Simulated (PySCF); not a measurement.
Gas-phase reaction: Sn(CH₃)₄ + SnH₂ + 2 CH₃Cl → 2 SnHCl + 6 CH₃

Method: PySCF energies (xtb for GFN2) plus ideal-gas RRHO corrections (1 bar). † marks an energy on the PBE0/def2-TZVP geometry and frequencies; other levels use their own. CCSD(T) freezes the core. Open shells (unrestricted): CH₃ (multiplicity 2); the rest are closed-shell singlets. GFN2 has no spin-polarisation term. Sn: scalar-relativistic def2 core potential, no spin-orbit coupling. SnH₂, SnHCl: computed as isolated molecules; such fragments, hydroxides, amides, oligomers or adducts are transient or little studied in the gas. CCSD(T) isn't extrapolated to the basis-set limit.

PBE/def2-TZVP† gives ΔH°(298 K) = 838 kJ.

Problem. What do CCSD(T)/def2-SVP†, HF/def2-TZVP†, GFN2-xTB give?

Solution. CCSD(T)/def2-SVP†: 809 kJ; HF/def2-TZVP†: 406 kJ; GFN2-xTB: 960 kJ. For scale, ΔH°(298 K) is 838 kJ at this level, 876 kJ at ωB97M-V/def2-TZVP†, and runs from 406 to 1109 kJ over the 16 levels computed.
